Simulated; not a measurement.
Program: an electronic-structure code. Geometries: PBE0-D4/def2-TZVP. ΔE: electronic, gas phase. CCSD(T)/CBS adds triple-zeta CCSD(T) − MP2 to the extrapolated MP2 energy (def2 sets, frozen cores). This one scheme is used for every species. Functionals use def2-TZVPP. B3LYP here is the variant with VWN-RPA as its local correlation; programs differ in this. Elements past krypton have def2 core potentials. For I outer-core shells are correlated without core-valence functions, which leaves a few kJ/mol of doubt a bond. One conformer a species, not always the lowest.

Reaction (formal exchange of groups at a C–C bond): `FC(Cl)CI` + `BO` → `OBC(F)Cl` + `CI`

```json
{"level": "r2SCAN-D4", "ΔE (kJ/mol)": "-38.6", "difference from CCSD(T)/CBS": "-6.1"}
{"level": "B3LYP-D4", "ΔE (kJ/mol)": "-37.6", "difference from CCSD(T)/CBS": "-5.1"}
{"level": "ωB97X-V", "ΔE (kJ/mol)": "-35.3", "difference from CCSD(T)/CBS": "-2.8"}
{"level": "ωB97M-V", "ΔE (kJ/mol)": "-36.7", "difference from CCSD(T)/CBS": "-4.2"}
{"level": "PBE", "ΔE (kJ/mol)": "-41.3", "difference from CCSD(T)/CBS": "-8.8"}
{"level": "revPBE", "ΔE (kJ/mol)": "-42.5", "difference from CCSD(T)/CBS": "-10.0"}
{"level": "BLYP", "ΔE (kJ/mol)": "-43.5", "difference from CCSD(T)/CBS": "-11.0"}
{"level": "PBE0", "ΔE (kJ/mol)": "-39.6", "difference from CCSD(T)/CBS": "-7.1"}
{"level": "HF/def2-TZVPP", "ΔE (kJ/mol)": "-36.7", "difference from CCSD(T)/CBS": "-4.2"}
{"level": "HF/def2-QZVPP", "ΔE (kJ/mol)": "-36.5", "difference from CCSD(T)/CBS": "-4.0"}
{"level": "CCSD(T)/CBS", "ΔE (kJ/mol)": "-32.5", "difference from CCSD(T)/CBS": "0"}
```

Largest T1 diagnostic among the species: 0.014.

The D4 term adds +4.2 kJ/mol with B3LYP and +2.4 kJ/mol with PBE0; it sums over pairs of atoms, weighted by their polarisabilities, and B3LYP, whose exchange is more repulsive, gets the larger term. From BLYP to BHLYP (50 % exact exchange), in def2-TZVPP and without D4, ΔE moves by +3.9 kJ/mol. In def2-TZVPP, CCSD(T) changes the Hartree–Fock value by +4.0 kJ/mol (the triples alone add +1.0 kJ/mol) and MP2 changes it by +8.8 kJ/mol.

CCSD(T)/CBS has its own doubt, a few kJ/mol and more with outer-core shells, so smaller differences from it don't rank the levels.

Wall-clock times of runs on species here (5 to 8 atoms): PBE0-D4/def2-TZVPP single point (4 runs), 0.6 to 3.6 s each; r2SCAN-D4/def2-TZVPP single point (4 runs), 1.4 to 6.5 s each; B97M-V/def2-TZVPP single point (4 runs), 2.4 to 12 s each; PBE0-D4/def2-TZVP relaxation (4 runs), 3.8 to 39 s each; CCSD(T)/def2-QZVPP single point (2 runs), 37 to 63 s each; PBE0-D4/def2-TZVP vibrational analysis (4 runs), 13 s to 2.3 min each. They ran on 2 to 4 threads of Arm Neoverse V1 or Arm Neoverse V2 (where recorded). Some hosts were shared with other jobs. The program was a development build.
